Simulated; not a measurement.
Results of a calculation; reference values are marked as such.
Species: Pb4+. Configuration: [Xe] 4f14 5d10 (the NIST ground configuration).

Level of theory: Dirac Kohn-Sham, HCTH/407, spin-unpolarised, spherical densities, finite nucleus; Fermi nuclear charge, rms radius 5.5012 fm (a radial shooting solver on a logarithmic mesh with Libxc functionals).

Energy parts (hartree):
part                       energy
total                 -20930.8323
kinetic                24332.9588
electron-nucleus      -52828.1383
Hartree                 7965.4486
exchange-correlation    -401.1014

Orbitals (lengths in bohr, moments of r in powers of bohr):
orbital,occ.,eigenvalue (hartree),<r>
1s1/2,2,-3231.703,0.01606
2s1/2,2,-579.2945,0.06693
2p1/2,2,-556.8070,0.05487
2p3/2,4,-476.3644,0.06379
3s1/2,2,-140.3113,0.1740
3p1/2,2,-130.0788,0.1644
3p3/2,4,-112.1187,0.1806
3d3/2,4,-95.17240,0.1568
3d5/2,6,-91.34248,0.1618
4s1/2,2,-32.98861,0.3840
4p1/2,2,-28.54234,0.3850
4p3/2,4,-24.13633,0.4195
4d3/2,4,-16.85779,0.4239
4d5/2,6,-16.03327,0.4349
4f5/2,6,-6.58998,0.4492
4f7/2,8,-6.40335,0.4554
5s1/2,2,-6.83744,0.8529
5p1/2,2,-5.31327,0.9096
5p3/2,4,-4.48399,0.9988
5d3/2,4,-2.35302,1.229
5d5/2,6,-2.25098,1.267
6s1/2,0,-1.76481,2.024
6p1/2,0,-1.39520,2.296
6p3/2,0,-1.27564,2.486

The highest occupied level is 5d5/2 at -61.252 eV. The electron density at the nucleus is 2.733e+06 e/bohr^3. For comparison, the ionisation energy in NIST's Atomic Spectra Database is 68.8 eV (semi-empirical). In exact Kohn-Sham theory the highest level is minus the ionisation energy, but local and semilocal functionals leave it too shallow, through self-interaction and a potential that decays too fast; potentials with the right tail come closer.

The calculation behind this took 0.18 s on one thread (processor not recorded).
